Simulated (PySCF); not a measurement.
The multiplicity was assumed; other spin states weren't computed. The geometry has D3d symmetry (within 0.05 Å) and had no frequency check at the DFT level, so a distortion to lower symmetry isn't ruled out.

B3LYP has the VWN-RPA correlation part, as in Gaussian. Excitations are Tamm–Dancoff values on a coarser integration grid. The basis has no diffuse functions, so Rydberg states are missing or too high.

Cartesian coordinates (Å):
```xyz
12

Zn     1.7523    -0.0026     0.9772
O      1.0059     1.7365     1.0598
Zn    -0.8739     1.5165     0.9807
O     -2.0069     0.0004     1.0597
Zn    -0.8764    -1.5174     0.9772
O      1.0031    -1.7407     1.0556
O      2.0069    -0.0004    -1.0597
Zn     0.8764     1.5173    -0.9772
O     -1.0031     1.7407    -1.0556
Zn    -1.7523     0.0026    -0.9771
O     -1.0059    -1.7365    -1.0597
Zn     0.8739    -1.5165    -0.9807
```
Charge 0, spin multiplicity 1.

Q: Predict the T1 excitation (TDA), HOMO and S1–T1 gap (TDA) from B3LYP-D3(BJ)/def2-SVP // PBE0-D3(BJ)/def2-SVP (PySCF).

A: 
T1 excitation (TDA): 2.72 eV
HOMO: -6.54 eV
S1–T1 gap (TDA): 0.16 eV
